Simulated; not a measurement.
Two members of one family (Series InEt2X), computed with an electronic-structure code in the gas phase; def2 core potentials for In, no spin–orbit coupling. The two geometries come from different levels. Binding counts from free atoms in the multiplicity of their measured ground term, without zero-point energy. A dash marks a value that wasn't run or was left out as unsound. The structures are stationary points that may keep the symmetry of their start. Remarks come from the PBE and PBE0 runs and from stability tests at other levels; not every state was tested. HOMO above LUMO (over both spins in singlets and doublets, within one spin in higher multiplets; at PBE or PBE0), or a gap under 0.15 eV within one spin, warns that the state may not be the lowest or that an electron is smeared out.

First: InEt2(NMe2) (singlet, charge 0, PBE0-D4/def2-SVP geometry).

```
atom    x (Å)    y (Å)    z (Å)
 In1   0.4284   0.0152  -0.4931
  C2   1.2187  -1.9587  -0.9572
  C3   2.1439  -2.5131   0.1220
  H4   1.7354  -1.9074  -1.9292
  H5   0.3491  -2.6207  -1.1014
  H6   2.5052  -3.5265  -0.1287
  H7   3.0382  -1.8851   0.2668
  H8   1.6432  -2.5854   1.1015
  C9   0.7117   2.0305  -1.2659
 C10  -0.5035   2.5779  -2.0083
 H11   1.6015   2.0323  -1.9136
 H12   0.9558   2.6673  -0.3986
 H13  -0.3384   3.6115  -2.3582
 H14  -0.7514   1.9776  -2.8987
 H15  -1.4047   2.5946  -1.3740
 N16  -0.9192  -0.0361   1.0575
 C17  -1.5263   1.1373   1.6174
 C18  -1.3497  -1.2467   1.6918
 H19  -2.6346   1.1275   1.5263
 H20  -1.1673   2.0500   1.1149
 H21  -1.3060   1.2528   2.6999
 H22  -0.8738  -2.1284   1.2335
 H23  -1.1065  -1.2699   2.7762
 H24  -2.4496  -1.3964   1.6190
```

```tsv
level	HOMO (eV)	LUMO (eV)	gap (eV)	vertical triplet (eV)	binding per atom (eV)
PBE-D4/def2-SVP	-4.31	-1.25	3.07	–	3.91
PBE-D4/def2-TZVP	-4.41	-1.39	3.02	3.34	3.89
r2SCAN-D4/def2-TZVP	-4.58	-1.15	3.44	3.25	3.82
PBE0-D4/def2-SVP	-5.47	-0.57	4.90	–	3.87
PBE0-D4/def2-TZVP	-5.55	-0.71	4.83	3.39	3.84
```

Remarks: gap within one spin near zero at PBE or PBE0 (triplet).

Second: InEt2(nPr) (singlet, charge 0, PBE-D4/def2-SVP geometry).

```xyz
25

In    0.4642   -0.2604    0.4438
C     2.1655    1.1628    0.4009
C     3.5167    0.4607    0.2072
H     2.1551    1.7353    1.3526
H     1.9820    1.8919   -0.4153
H     4.3638    1.1816    0.1901
H     3.7356   -0.2631    1.0210
H     3.5639   -0.1051   -0.7479
C    -0.1947   -1.1262    2.3749
C    -1.0699   -0.1587    3.1857
H     0.7151   -1.4026    2.9487
H    -0.7406   -2.0697    2.1639
H    -1.3838   -0.5938    4.1605
H    -0.5422    0.7908    3.4185
H    -2.0030    0.1145    2.6475
C    -0.6118   -0.7450   -1.4314
C    -1.6166    0.3440   -1.8377
C    -2.3689    0.0241   -3.1359
H    -1.1278   -1.7202   -1.2980
H     0.1440   -0.8878   -2.2356
H    -1.0962    1.3209   -1.9542
H    -2.3611    0.5019   -1.0240
H    -2.9390   -0.9234   -3.0425
H    -3.0876    0.8260   -3.4083
H    -1.6627   -0.0983   -3.9843
```

Problem. Estimate the same table for the second.

Solution. 
```
              level  HOMO (eV)  LUMO (eV)  gap (eV)  vertical triplet (eV)  binding per atom (eV)
    PBE-D4/def2-SVP      -5.22      -1.72      3.50                      –                   3.96
   PBE-D4/def2-TZVP      -5.29      -1.81      3.47                      –                   3.94
r2SCAN-D4/def2-TZVP      -5.47      -1.57      3.91                   3.48                   3.88
   PBE0-D4/def2-SVP      -6.35      -0.99      5.36                      –                   3.93
  PBE0-D4/def2-TZVP      -6.38      -1.08      5.29                   3.75                   3.90
```

Remarks: gap within one spin near zero at PBE or PBE0 (triplet), HOMO above LUMO (triplet).

Wall-clock times: PBE-D4/def2-SVP single point (2 runs, 24 to 25 atoms), 2.2 to 2.7 s each; PBE0-D4/def2-SVP single point (2 runs, 24 to 25 atoms), 2.9 to 4.2 s each; PBE-D4/def2-TZVP single point (5 runs, 24 to 25 atoms), 3.2 to 9 s each; PBE-D4/def2-SVP relaxation (25 atoms), 12 s; r2SCAN-D4/def2-TZVP single point (4 runs, 24 to 25 atoms), 6.5 to 56 s each; PBE0-D4/def2-TZVP single point (7 runs, 24 to 25 atoms), 6.5 s to 1.9 min each; PBE0-D4/def2-SVP relaxation (24 atoms), 53 s. They ran on 4 threads of Arm Neoverse V2 or Intel Xeon 6975P-C. Launch command: `dft run in.yaml --threads 4 --pin off --events-out ev --progress --plain --max-ram 6963MiB`. The times give a sense of scale, and aren't a controlled comparison. The hosts were shared, and the program was a development build.
